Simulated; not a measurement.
The numbers below are computed, except where a source is named.
Effect of the nuclear size on the mendelevium ion Md77+, [Ar] 3d6. Code: a radial shooting solver on a logarithmic mesh with Libxc functionals. Model: Dirac Kohn-Sham, exchange-only LDA, spin-unpolarised, spherical densities, finite nucleus; open shells fill j = l - 1/2 first; Fermi nuclear charge, rms radius 5.89 fm. The rms radius is varied about that value; shifts are against it.

rms radius (fm)  total energy shift (eV)  density at nucleus (e/bohr^3)  1s1/2 shift (meV)  2s1/2 shift (meV)  3s1/2 shift (meV)  3p1/2 shift (meV)  3d5/2 shift (meV)  4s1/2 (empty) shift (meV)  4p1/2 (empty) shift (meV)
5.1556                              -204                      1.437e+07             -77600             -14600              -3790               -485               89.1                      -1410                       -194
5.6977                             -54.7                      1.339e+07             -20800              -3910              -1010               -130               23.9                       -377                      -52.0
5.8921                                 0                      1.308e+07              0.000              0.000              0.000              0.000              0.000                      0.000                      0.000
6.2397                              99.1                      1.256e+07              37700               7080               1840                236              -43.3                        683                       94.5
6.4931                               172                      1.221e+07              65500              12300               3190                412              -75.3                       1190                        164

Slopes of the eigenvalues against <r^2> in GHz/fm^2, as finite differences over the two radii next to the reference (eigenvalue slopes, not the field-shift constants of lines): 1s1/2 2180000, 2s1/2 411000, 3s1/2 107000, 3p1/2 13700, 3d5/2 -2510, 4s1/2 (empty) 39600, 4p1/2 (empty) 5470.

Cost: 5 timed runs behind this needed 0.06 s of wall time each, on one thread (processor not recorded).
